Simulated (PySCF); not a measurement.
**Relativistic effects on the NMR shieldings of SMILES [Cl][Zr+2]12345678([Cl])(<-[cH]9[cH]->1[cH]->2[cH-]->3[cH]->49)<-[cH]1[cH]->5[cH]->6[cH-]->7[cH]->81, C₁₀H₁₀Cl₂Zr**

Geometry:
```csv
atom,x (Å),y (Å),z (Å)
Zr1,0.693,-0.001,0.001
C2,-1.318,0.187,1.448
C3,-0.404,1.182,1.867
C4,0.720,0.528,2.432
C5,0.509,-0.862,2.341
C6,-0.741,-1.079,1.712
H7,-2.335,0.362,1.120
H8,-0.587,2.251,1.884
H9,1.553,1.014,2.927
H10,1.148,-1.630,2.760
H11,-1.234,-2.039,1.605
C12,-1.172,-0.618,-1.529
C13,0.010,-1.164,-2.076
C14,0.848,-0.090,-2.464
C15,0.178,1.118,-2.163
C16,-1.065,0.795,-1.576
H17,-2.060,-1.180,-1.262
H18,0.199,-2.214,-2.267
H19,1.796,-0.180,-2.983
H20,0.517,2.113,-2.428
H21,-1.856,1.502,-1.353
Cl22,2.296,1.691,0.013
Cl23,2.303,-1.686,-0.010
```

Method: GIAO shieldings at PBE/x2c-SVPall-2c (x2c-SVPall-2c with s functions decontracted on Zr), no solvent, finite nuclei, structure from GFN2-xTB; PySCF integrals, density fitting. The geometry comes from tight binding, so the shape of the complex may be an artefact.

Equivalent atoms are averaged.

Isotropic shieldings, scalar-relativistic X2C:
```
                               atoms  σ (ppm)
                                 Zr1     1879
  C2/C3/C4/C5/C6/C12/C13/C14/C15/C16     75.2
H7/H8/H9/H10/H11/H17/H18/H19/H20/H21    25.31
```

(1) What does spin–orbit coupling add to each value?

(2) How much does spin–orbit coupling lower the total energy, and what happens to the HOMO–LUMO gap?

Answers

(1) 
```json
{"atoms": "Zr1", "place against the nearest atom past Zn": "itself", "spin change": "+374", "σ, full (ppm)": "2253"}
{"atoms": "C2/C3/C4/C5/C6/C12/C13/C14/C15/C16", "place against the nearest atom past Zn": "bonded", "spin change": "-0.1", "σ, full (ppm)": "75.1"}
{"atoms": "H7/H8/H9/H10/H11/H17/H18/H19/H20/H21", "place against the nearest atom past Zn": "2 bonds away", "spin change": "-0.02", "σ, full (ppm)": "25.29"}
```

Spin change: spin–orbit X2C less spin-free X2C; at a heavy nucleus it also holds the spin-dependent field terms, which shield all compounds of the element alike (a few ppm at F already). Among H and C the largest spin change is at C2/C3/C4/C5/C6/C12/C13/C14/C15/C16 (bonded): deshielded by 0.1 ppm, so its chemical shift rises against a spin-free estimate.

(2) With screened-nuclear spin–orbit coupling the energy falls by 4.7 eV, nearly all of it in the cores of the heavy atoms; the gap stays at 3.16 eV.

Timing: of two timed runs behind this (inputs of 23 atoms), the shorter took 77 s of wall time and the longer 3.4 min, on one thread of Intel Xeon 6975P-C. The hosts were shared, so the times are rough.
